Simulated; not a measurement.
All-electron atom: neutral astatine in [Xe] 4f14 5d10 6s1 6p5 7s1 (not the ground configuration).

Method: Dirac Kohn-Sham, RPBE, spin-unpolarised, spherical densities, finite nucleus; open shells are shared between the two j in proportion to 2j + 1; Fermi nuclear charge, rms radius 5.5391 fm; computed with a radial shooting solver on a logarithmic mesh with Libxc functionals.

Energy parts (eV):
| part | energy |
|---|---|
| total | -623668.77 |
| kinetic | 735271.96 |
| electron-nucleus | -1585482.74 |
| Hartree | 237860.13 |
| exchange-correlation | -11318.13 |

Orbitals (lengths in bohr, moments of r in powers of bohr; r(max) is where P^2 peaks; r(90%) holds 90 % of the orbital's charge):
orbital     occ.  eigenvalue (eV)   <1/r>    r(max)  r(90%)
1s1/2          2        -95679.97   107.2  0.009300  0.0281
2s1/2          2        -17335.44   26.67   0.05456   0.100
2p1/2          2        -16678.92   26.63   0.03965  0.0872
2p3/2          4        -14079.40   20.80   0.04771  0.0995
3s1/2          2        -4233.339   9.767    0.1536   0.244
3p1/2          2        -3934.120   9.680    0.1428   0.235
3p3/2          4        -3348.106   8.150    0.1590   0.259
3d3/2          4        -2858.229   8.051    0.1231   0.233
3d5/2          6        -2734.984   7.719    0.1275   0.239
4s1/2          2        -1001.269   4.162    0.3440   0.521
4p1/2          2        -869.6052   4.054    0.3409   0.527
4p3/2          4        -723.2851   3.526    0.3733   0.576
4d3/2          4        -509.2123   3.335    0.3632   0.595
4d5/2          6        -481.9194   3.218    0.3729   0.610
4f5/2          6        -203.0044   2.906    0.3255   0.653
4f7/2          8        -196.5101   2.862    0.3299   0.662
5s1/2          2        -191.2547   1.768    0.7375    1.12
5p1/2          2        -144.1952   1.651    0.7679    1.20
5p3/2          4        -114.4187   1.458    0.8422    1.32
5d3/2          4         -47.2868   1.201    0.9493    1.63
5d5/2          6         -43.3458   1.158    0.9769    1.68
6s1/2          1         -23.6764  0.6793     1.702    2.76
6p1/2    1.66667         -12.7773  0.5697     1.942    3.32
6p3/2    3.33333          -9.3638  0.4956     2.184    3.78
7s1/2          1          -2.0048  0.2115     4.964    8.86

The highest occupied level is 7s1/2 at -2.005 eV. The electron density at the nucleus is 3.506e+06 e/bohr^3.

The run behind this took 0.24 s on one thread (processor not recorded).
